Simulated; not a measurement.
Relaxation of Gd(CH2SiH3)3 (C3H15GdSi3) (charge 0, octet) with UKS r2SCAN-D4/def2-SVP.

Positions (Å) and forces (eV/Å) at steps 14, 15, 16, 17, 18, 19, 22, 23, 24, 25, 28, 30, 31, 33 of 40:

```xyz
22
step=14 energy=-47804.5607 eV
Gd    0.082   -0.172   -0.428   -0.034    0.073    0.042
C     2.224    0.039    0.604    0.017    0.018   -0.013
Si    3.071    0.327   -0.999    0.016   -0.046   -0.011
H     2.355    0.862    1.328   -0.004   -0.023   -0.016
H     2.502   -0.920    1.081    0.005    0.002    0.009
H     1.968   -0.038   -2.042   -0.004    0.010   -0.002
H     3.355    1.763   -1.309    0.004   -0.033   -0.004
H     4.213   -0.536   -1.439   -0.033    0.028    0.020
C    -1.124    1.826   -0.113    0.006   -0.019    0.013
Si   -1.400    2.334    1.657    0.015   -0.021   -0.004
H    -0.570    2.629   -0.644   -0.003    0.007    0.001
H    -2.107    1.717   -0.619    0.003    0.001    0.001
H    -2.160    1.265    2.388   -0.002    0.012    0.006
H    -0.085    2.492    2.364   -0.006    0.006    0.003
H    -2.152    3.616    1.871   -0.009    0.005   -0.013
C    -1.138   -2.004    0.506    0.001   -0.011   -0.028
Si   -1.613   -2.640   -1.148    0.005   -0.084   -0.064
H    -0.427   -2.662    1.039   -0.004   -0.005    0.014
H    -1.996   -1.779    1.162    0.025   -0.003   -0.023
H    -2.983   -2.227   -1.595    0.080   -0.044    0.005
H    -0.677   -1.830   -2.110   -0.061   -0.036    0.036
H    -1.339   -4.063   -1.554   -0.019    0.162    0.027
22
step=15 energy=-47804.5685 eV
Gd    0.062   -0.130   -0.381    0.009   -0.120   -0.055
C     2.232    0.028    0.609    0.013    0.040   -0.013
Si    3.056    0.255   -1.017    0.020    0.006   -0.001
H     2.399    0.865    1.310    0.009   -0.045   -0.037
H     2.496   -0.926    1.103   -0.012    0.016    0.005
H     1.914   -0.070   -2.036    0.017   -0.001    0.030
H     3.397    1.671   -1.357   -0.003   -0.033    0.001
H     4.159   -0.657   -1.461   -0.071    0.018    0.016
C    -1.147    1.863   -0.080   -0.006    0.010    0.024
Si   -1.428    2.386    1.683   -0.019    0.029   -0.011
H    -0.597    2.663   -0.620   -0.007    0.003    0.013
H    -2.127    1.741   -0.588    0.001    0.005    0.011
H    -2.184    1.323    2.427    0.008    0.001    0.000
H    -0.115    2.563    2.391   -0.009    0.000   -0.001
H    -2.192    3.665    1.876    0.001    0.001    0.005
C    -1.122   -2.018    0.496   -0.006    0.004   -0.005
Si   -1.564   -2.646   -1.170    0.055   -0.037   -0.229
H    -0.409   -2.669    1.036   -0.010    0.007    0.017
H    -1.996   -1.812    1.139    0.030   -0.026   -0.022
H    -2.968   -2.338   -1.606    0.144   -0.061    0.030
H    -0.707   -1.727   -2.125   -0.087   -0.094    0.115
H    -1.160   -4.031   -1.626   -0.077    0.277    0.106
22
step=16 energy=-47804.5749 eV
Gd    0.050   -0.126   -0.377    0.052    0.106    0.084
C     2.225    0.027    0.604    0.060    0.037   -0.025
Si    3.041    0.210   -1.032   -0.009    0.010    0.033
H     2.421    0.872    1.290   -0.018   -0.063   -0.047
H     2.471   -0.925    1.112   -0.008    0.021    0.001
H     1.876   -0.092   -2.030    0.018   -0.005   -0.005
H     3.423    1.609   -1.396   -0.001   -0.040    0.003
H     4.103   -0.747   -1.479   -0.052    0.019    0.014
C    -1.156    1.871   -0.056   -0.001   -0.007    0.004
Si   -1.446    2.414    1.700    0.009   -0.012   -0.007
H    -0.610    2.670   -0.601   -0.006   -0.002    0.005
H    -2.135    1.742   -0.565   -0.006    0.010    0.003
H    -2.197    1.355    2.454   -0.005    0.007    0.002
H    -0.137    2.604    2.411   -0.007    0.011   -0.001
H    -2.218    3.692    1.876    0.002   -0.005    0.001
C    -1.114   -2.021    0.500   -0.008   -0.023   -0.055
Si   -1.514   -2.625   -1.186   -0.077   -0.156   -0.131
H    -0.401   -2.669    1.044   -0.007    0.011   -0.001
H    -2.005   -1.843    1.129    0.041   -0.004   -0.043
H    -2.931   -2.392   -1.625    0.145   -0.010    0.013
H    -0.698   -1.647   -2.115   -0.083   -0.130    0.086
H    -1.047   -3.979   -1.658   -0.039    0.225    0.067
22
step=17 energy=-47804.5827 eV
Gd    0.047   -0.106   -0.359   -0.024    0.058    0.002
C     2.229    0.034    0.599    0.082    0.037    0.004
Si    3.038    0.175   -1.045   -0.048   -0.034    0.014
H     2.451    0.883    1.272   -0.022   -0.064   -0.038
H     2.454   -0.916    1.119    0.008    0.030   -0.003
H     1.858   -0.113   -2.028   -0.015    0.021   -0.011
H     3.458    1.557   -1.435    0.004   -0.048    0.012
H     4.052   -0.830   -1.496   -0.013    0.037    0.032
C    -1.171    1.887   -0.027    0.005   -0.011    0.004
Si   -1.466    2.443    1.725    0.017   -0.020   -0.018
H    -0.627    2.687   -0.574   -0.005    0.002    0.000
H    -2.149    1.756   -0.535   -0.002    0.005    0.001
H    -2.213    1.386    2.486   -0.007    0.005    0.006
H    -0.160    2.647    2.436    0.001    0.007    0.003
H    -2.243    3.719    1.889   -0.002   -0.007   -0.002
C    -1.111   -2.020    0.484   -0.043   -0.029    0.011
Si   -1.489   -2.637   -1.203    0.012    0.035   -0.035
H    -0.394   -2.654    1.037   -0.018   -0.010    0.002
H    -2.011   -1.855    1.104    0.047   -0.002   -0.021
H    -2.899   -2.441   -1.666    0.061   -0.016    0.021
H    -0.691   -1.642   -2.111   -0.018   -0.017   -0.013
H    -0.964   -3.958   -1.673   -0.019    0.022    0.030
22
step=18 energy=-47804.5862 eV
Gd    0.038   -0.081   -0.343   -0.032   -0.027    0.000
C     2.230    0.034    0.599    0.049    0.015   -0.024
Si    3.016    0.132   -1.060    0.048    0.022    0.041
H     2.475    0.891    1.253   -0.017   -0.052   -0.043
H     2.449   -0.911    1.133   -0.007    0.034   -0.014
H     1.816   -0.117   -2.031    0.013    0.010    0.016
H     3.486    1.494   -1.462   -0.015   -0.046    0.001
H     3.999   -0.905   -1.505   -0.046    0.023    0.014
C    -1.187    1.906   -0.007   -0.001    0.002    0.011
Si   -1.479    2.463    1.744   -0.005    0.007   -0.015
H    -0.649    2.708   -0.556   -0.003    0.001    0.002
H    -2.168    1.772   -0.512    0.003    0.001    0.005
H    -2.222    1.408    2.512    0.004   -0.005    0.002
H    -0.174    2.681    2.453    0.003   -0.005   -0.001
H    -2.265    3.734    1.904   -0.001   -0.002   -0.001
C    -1.101   -2.018    0.475   -0.027    0.002    0.008
Si   -1.446   -2.634   -1.220   -0.019    0.031    0.026
H    -0.393   -2.653    1.041   -0.015    0.005   -0.011
H    -2.012   -1.859    1.078    0.032   -0.003   -0.019
H    -2.854   -2.476   -1.696    0.010   -0.003    0.005
H    -0.668   -1.627   -2.124    0.009    0.026   -0.001
H    -0.892   -3.943   -1.674    0.018   -0.037   -0.002
22
step=19 energy=-47804.5875 eV
Gd    0.030   -0.071   -0.334    0.030   -0.021   -0.021
C     2.231    0.037    0.592    0.040    0.003   -0.011
Si    3.016    0.111   -1.068   -0.017    0.027    0.023
H     2.484    0.898    1.237   -0.012   -0.039   -0.027
H     2.442   -0.904    1.136   -0.001    0.030   -0.008
H     1.803   -0.108   -2.031    0.013    0.001    0.004
H     3.519    1.457   -1.482   -0.005   -0.044    0.008
H     3.966   -0.958   -1.512   -0.039    0.027    0.018
C    -1.198    1.913    0.005   -0.006    0.009    0.009
Si   -1.487    2.473    1.755   -0.006    0.008   -0.009
H    -0.665    2.718   -0.547   -0.002   -0.003    0.002
H    -2.180    1.776   -0.496    0.003   -0.001    0.004
H    -2.223    1.417    2.529    0.004   -0.005    0.000
H    -0.181    2.699    2.460    0.001   -0.003   -0.002
H    -2.279    3.741    1.914    0.001   -0.002    0.003
C    -1.102   -2.016    0.472   -0.016   -0.003    0.008
Si   -1.423   -2.633   -1.228   -0.029    0.018    0.045
H    -0.403   -2.651    1.047   -0.012    0.008   -0.011
H    -2.022   -1.859    1.062    0.021   -0.002   -0.016
H    -2.829   -2.501   -1.714    0.005   -0.003   -0.004
H    -0.658   -1.607   -2.123    0.009    0.013   -0.007
H    -0.841   -3.933   -1.674    0.019   -0.017   -0.009
22
step=22 energy=-47804.5904 eV
Gd    0.024   -0.050   -0.338   -0.010   -0.006    0.002
C     2.228    0.054    0.584   -0.011   -0.036    0.006
Si    3.004    0.070   -1.078    0.024    0.000   -0.029
H     2.468    0.943    1.190    0.001    0.030    0.015
H     2.453   -0.858    1.166   -0.001    0.007   -0.005
H     1.776   -0.064   -2.038    0.009   -0.002    0.003
H     3.619    1.357   -1.521   -0.006   -0.012    0.003
H     3.853   -1.086   -1.502   -0.012    0.015    0.006
C    -1.219    1.924    0.025    0.000    0.013   -0.010
Si   -1.484    2.474    1.782    0.003   -0.003    0.013
H    -0.717    2.740   -0.537   -0.004   -0.011    0.005
H    -2.209    1.766   -0.453    0.005   -0.001    0.001
H    -2.175    1.398    2.569    0.006    0.005   -0.004
H    -0.167    2.729    2.458   -0.005    0.001   -0.004
H    -2.302    3.722    1.962    0.001   -0.003    0.001
C    -1.123   -1.990    0.458    0.015   -0.032   -0.007
Si   -1.381   -2.633   -1.242    0.015   -0.011   -0.008
H    -0.459   -2.627    1.071   -0.014    0.013   -0.009
H    -2.063   -1.808    1.006   -0.003    0.005    0.001
H    -2.776   -2.589   -1.777    0.014   -0.003    0.005
H    -0.649   -1.571   -2.128   -0.005   -0.013   -0.003
H    -0.703   -3.902   -1.657   -0.022    0.045    0.017
22
step=23 energy=-47804.5911 eV
Gd    0.019   -0.048   -0.349    0.007    0.026    0.016
C     2.219    0.069    0.580   -0.014   -0.018    0.060
Si    3.003    0.061   -1.077    0.036   -0.003   -0.048
H     2.431    0.982    1.165   -0.004   -0.006   -0.009
H     2.463   -0.821    1.188   -0.008    0.028   -0.018
H     1.780   -0.052   -2.045    0.001    0.001    0.006
H     3.656    1.325   -1.535   -0.009   -0.011    0.004
H     3.822   -1.124   -1.478   -0.003    0.010    0.005
C    -1.224    1.924    0.030   -0.002    0.002   -0.014
Si   -1.468    2.465    1.793    0.004   -0.004    0.013
H    -0.737    2.745   -0.538   -0.007   -0.013    0.009
H    -2.219    1.756   -0.435    0.009    0.005    0.005
H    -2.129    1.374    2.586    0.008    0.010   -0.006
H    -0.144    2.737    2.448   -0.010    0.000   -0.006
H    -2.302    3.699    1.993    0.004   -0.009   -0.002
C    -1.138   -1.980    0.450    0.007   -0.020    0.003
Si   -1.373   -2.633   -1.249   -0.012   -0.047   -0.032
H    -0.497   -2.621    1.083   -0.022    0.022   -0.018
H    -2.086   -1.773    0.978    0.018   -0.003   -0.013
H    -2.761   -2.625   -1.804    0.024    0.006    0.012
H    -0.650   -1.569   -2.141   -0.012   -0.009    0.022
H    -0.665   -3.892   -1.641   -0.014    0.030    0.013
22
step=24 energy=-47804.5913 eV
Gd    0.016   -0.044   -0.354    0.001   -0.033   -0.028
C     2.212    0.085    0.579    0.002    0.013    0.096
Si    3.006    0.057   -1.073    0.021   -0.003   -0.048
H     2.403    1.014    1.147   -0.004   -0.052   -0.034
H     2.468   -0.789    1.208   -0.011    0.045   -0.028
H     1.787   -0.053   -2.046    0.000    0.004    0.004
H     3.677    1.307   -1.545   -0.012   -0.023    0.010
H     3.811   -1.144   -1.455   -0.006    0.022    0.010
C    -1.227    1.925    0.034   -0.009    0.001   -0.005
Si   -1.453    2.459    1.801   -0.003    0.007    0.007
H    -0.749    2.748   -0.538   -0.006   -0.006    0.010
H    -2.227    1.755   -0.421    0.012    0.005    0.008
H    -2.091    1.358    2.601    0.011    0.012   -0.008
H    -0.124    2.745    2.440   -0.012   -0.003   -0.007
H    -2.300    3.682    2.016    0.008   -0.013    0.000
C    -1.149   -1.975    0.436   -0.012   -0.009    0.043
Si   -1.374   -2.644   -1.258    0.014    0.024   -0.040
H    -0.522   -2.615    1.083   -0.026    0.017   -0.013
H    -2.100   -1.748    0.953    0.031   -0.015   -0.014
H    -2.759   -2.652   -1.823    0.027   -0.005    0.018
H    -0.658   -1.578   -2.151   -0.008    0.002    0.008
H    -0.647   -3.894   -1.634   -0.019    0.008    0.012
22
step=25 energy=-47804.5918 eV
Gd    0.015   -0.047   -0.360   -0.017   -0.003    0.014
C     2.207    0.090    0.582    0.011    0.012    0.059
Si    3.003    0.057   -1.071    0.039    0.008   -0.016
H     2.393    1.025    1.143   -0.008   -0.047   -0.034
H     2.468   -0.777    1.216   -0.010    0.033   -0.023
H     1.785   -0.056   -2.044    0.008   -0.004   -0.001
H     3.674    1.305   -1.546   -0.012   -0.019    0.006
H     3.813   -1.144   -1.444   -0.016    0.018    0.003
C    -1.226    1.921    0.033   -0.008   -0.002   -0.003
Si   -1.445    2.456    1.801    0.000    0.001    0.007
H    -0.750    2.744   -0.541   -0.002    0.000    0.004
H    -2.228    1.752   -0.417    0.008    0.002    0.005
H    -2.074    1.353    2.606    0.009    0.010   -0.006
H    -0.114    2.748    2.433   -0.010   -0.002   -0.007
H    -2.296    3.675    2.020    0.006   -0.010   -0.002
C    -1.153   -1.975    0.433   -0.007   -0.006    0.026
Si   -1.373   -2.642   -1.262   -0.014    0.006   -0.008
H    -0.531   -2.618    1.083   -0.014    0.012   -0.008
H    -2.104   -1.747    0.946    0.024   -0.008   -0.013
H    -2.757   -2.653   -1.827    0.020   -0.001    0.006
H    -0.659   -1.573   -2.151   -0.001   -0.010   -0.007
H    -0.647   -3.894   -1.633   -0.004    0.008   -0.002
22
step=28 energy=-47804.5928 eV
Gd    0.000   -0.056   -0.370    0.011    0.007   -0.004
C     2.177    0.123    0.596    0.027    0.003   -0.025
Si    3.003    0.056   -1.044   -0.040   -0.008    0.047
H     2.322    1.086    1.119   -0.004   -0.016   -0.004
H     2.462   -0.706    1.268   -0.004    0.007   -0.005
H     1.803   -0.076   -2.036   -0.003    0.003    0.001
H     3.686    1.289   -1.539    0.010    0.012   -0.005
H     3.813   -1.156   -1.369    0.005   -0.005   -0.003
C    -1.244    1.908    0.035   -0.020    0.011    0.000
Si   -1.383    2.455    1.809    0.017   -0.012    0.012
H    -0.810    2.735   -0.568   -0.011   -0.019    0.013
H    -2.265    1.720   -0.363    0.025    0.002    0.010
H    -1.910    1.334    2.663    0.018    0.031   -0.026
H    -0.031    2.818    2.357   -0.040   -0.004   -0.016
H    -2.280    3.635    2.061    0.010   -0.010    0.004
C    -1.181   -1.982    0.406   -0.007    0.005   -0.007
Si   -1.378   -2.652   -1.292    0.014   -0.002    0.019
H    -0.591   -2.632    1.074    0.009   -0.007   -0.002
H    -2.141   -1.735    0.893   -0.008    0.002    0.003
H    -2.752   -2.684   -1.875   -0.019    0.001   -0.007
H    -0.666   -1.582   -2.178    0.005    0.013   -0.003
H    -0.632   -3.896   -1.646    0.005   -0.013   -0.003
22
step=30 energy=-47804.5944 eV
Gd   -0.014   -0.066   -0.367   -0.010   -0.002   -0.001
C     2.149    0.119    0.626    0.003   -0.016   -0.018
Si    2.992    0.062   -1.003    0.004    0.005    0.002
H     2.275    1.084    1.147    0.001    0.024    0.020
H     2.438   -0.703    1.303   -0.001   -0.010    0.010
H     1.800   -0.054   -2.008    0.003   -0.001   -0.006
H     3.691    1.292   -1.485   -0.002    0.001   -0.001
H     3.796   -1.154   -1.327   -0.001   -0.006   -0.002
C    -1.277    1.886    0.033   -0.063    0.088   -0.029
Si   -1.313    2.489    1.797    0.049   -0.050    0.043
H    -0.919    2.708   -0.628   -0.045   -0.093    0.071
H    -2.318    1.643   -0.285    0.113    0.029    0.040
H    -1.693    1.359    2.725    0.040    0.099   -0.080
H     0.052    2.963    2.228   -0.118   -0.040   -0.045
H    -2.271    3.612    2.087    0.025   -0.029   -0.001
C    -1.202   -2.000    0.379   -0.012   -0.012   -0.013
Si   -1.376   -2.659   -1.326    0.012    0.004    0.002
H    -0.616   -2.654    1.049    0.001    0.004   -0.003
H    -2.171   -1.764    0.856    0.004    0.000    0.005
H    -2.744   -2.685   -1.927    0.011    0.002    0.003
H    -0.651   -1.578   -2.193   -0.005   -0.009   -0.001
H    -0.626   -3.901   -1.683   -0.008    0.013    0.003
22
step=31 energy=-47804.5957 eV
Gd   -0.016   -0.064   -0.367    0.003   -0.005   -0.003
C     2.148    0.116    0.628    0.000   -0.003   -0.026
Si    2.992    0.062   -1.002   -0.006   -0.005    0.006
H     2.276    1.079    1.152    0.001    0.013    0.012
H     2.433   -0.710    1.302   -0.001   -0.009    0.006
H     1.803   -0.058   -2.010   -0.006    0.003    0.007
H     3.686    1.293   -1.483    0.003    0.005    0.001
H     3.798   -1.152   -1.327    0.004   -0.005    0.001
C    -1.279    1.886    0.035   -0.048    0.058   -0.008
Si   -1.314    2.493    1.796    0.046   -0.038    0.023
H    -0.925    2.706   -0.628   -0.024   -0.054    0.040
H    -2.319    1.642   -0.280    0.064    0.013    0.020
H    -1.688    1.366    2.726    0.021    0.060   -0.048
H     0.049    2.967    2.221   -0.070   -0.017   -0.026
H    -2.272    3.615    2.088    0.013   -0.018   -0.002
C    -1.200   -2.001    0.379   -0.009    0.000   -0.017
Si   -1.375   -2.657   -1.327    0.007   -0.002    0.003
H    -0.611   -2.654    1.046    0.006   -0.001   -0.001
H    -2.167   -1.768    0.858   -0.003    0.001    0.004
H    -2.742   -2.680   -1.927   -0.004    0.000    0.001
H    -0.650   -1.579   -2.196    0.002    0.002    0.008
H    -0.628   -3.900   -1.685   -0.001    0.001    0.001
22
step=33 energy=-47804.5999 eV
Gd   -0.040   -0.059   -0.365    0.037   -0.037   -0.031
C     2.112    0.099    0.661   -0.015    0.015    0.045
Si    2.980    0.062   -0.955   -0.012   -0.008   -0.036
H     2.243    1.051    1.208    0.004   -0.022   -0.013
H     2.373   -0.744    1.325   -0.007    0.019   -0.016
H     1.805   -0.050   -1.983   -0.005    0.009    0.021
H     3.680    1.300   -1.412   -0.001   -0.005    0.009
H     3.791   -1.149   -1.285    0.004    0.005    0.009
C    -1.323    1.879    0.034   -0.018   -0.029   -0.038
Si   -1.246    2.534    1.772   -0.003    0.030    0.051
H    -1.058    2.682   -0.686   -0.026   -0.029    0.043
H    -2.368    1.567   -0.190    0.049    0.033    0.014
H    -1.443    1.411    2.761    0.017    0.053   -0.058
H     0.105    3.129    2.059   -0.063   -0.022   -0.016
H    -2.269    3.581    2.121    0.042   -0.030    0.009
C    -1.210   -2.017    0.353    0.001    0.014    0.034
Si   -1.371   -2.656   -1.359   -0.001    0.005   -0.030
H    -0.583   -2.655    1.002   -0.015    0.014   -0.009
H    -2.178   -1.827    0.850    0.014   -0.015   -0.013
H    -2.736   -2.651   -1.966    0.002   -0.001    0.006
H    -0.623   -1.580   -2.212   -0.004    0.008    0.019
H    -0.640   -3.905   -1.730   -0.001   -0.007    0.000
```

In the def2 sets Gd takes a core potential; there is no spin–orbit coupling.

Run time: the r2SCAN-D4/def2-SVP relaxation behind this (22 atoms in its input) took 2.8 min of wall time on 6 threads of Intel Xeon 6975P-C. The command was `dft run in.yaml --threads 6 --pin off --events-out ev --progress --plain --max-ram 7833MiB`. The host was shared, so the time is rough. The program was a development build.
